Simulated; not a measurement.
Basis-set series for C$_{3}$H$_{9}$FSi, SMILES `CC[SiH](C)F`. Charge 0, multiplicity 1. The structure was optimised at the PBE0-D4/def2-TZVP level. It is one conformer, not always the lowest.

```xyz
14

C     0.0220   -0.7258    1.6674
C    -0.9875   -0.0539    0.7389
Si   -0.2237    0.9310   -0.6466
C     0.8876   -0.0828   -1.7371
F     0.6636    2.1047    0.0075
H    -0.4749   -1.2690    2.4748
H     0.6474   -1.4432    1.1298
H     0.6881    0.0087    2.1263
H    -1.6382    0.6204    1.3069
H    -1.6542   -0.8002    0.2893
H    -1.2832    1.5967   -1.4528
H     1.7008   -0.5346   -1.1639
H     0.3232   -0.8868   -2.2179
H     1.3291    0.5348   -2.5226
```

```json
{"functional": "PBE0-D4", "basis": "def2-SVP", "functions": "119", "energy (Eh)": "-508.53509", "HOMO (eV)": "-8.31", "LUMO (eV)": "1.51"}
{"functional": "PBE0-D4", "basis": "def2-QZVPP", "functions": "568", "energy (Eh)": "-508.92231", "HOMO (eV)": "-8.34", "LUMO (eV)": "0.52"}
{"functional": "ωB97M-V", "basis": "def2-SVP", "functions": "119", "energy (Eh)": "-508.76119", "HOMO (eV)": "-10.54", "LUMO (eV)": "3.15"}
{"functional": "ωB97M-V", "basis": "def2-QZVPP", "functions": "568", "energy (Eh)": "-509.15946", "HOMO (eV)": "-10.58", "LUMO (eV)": "1.67"}
```

Q: Give the rows for def2-TZVPP. (Best estimate.)

A: Computed: 
```
functional       basis  functions  energy (Eh)  HOMO (eV)  LUMO (eV)
   PBE0-D4  def2-TZVPP        292   -508.89957      -8.33       0.94
   ωB97M-V  def2-TZVPP        292   -509.13792     -10.58       2.39
```

Positive LUMOs are unbound and depend on the basis.

Wall-clock times of runs on this molecule (14 atoms): PBE0-D4/def2-SVP single point, 0.45 s; wB97M-V/def2-SVP single point, 1.6 s; B97M-V/def2-TZVPP single point, 3 s; wB97M-V/def2-TZVPP single point, 4.3 s; wB97M-V/def2-QZVPP single point, 7 s; PBE0-D4/def2-TZVP vibrational analysis, 81 s. They ran on 4 threads of AMD EPYC 9R45. The hosts were shared with other jobs. The program was a development build.
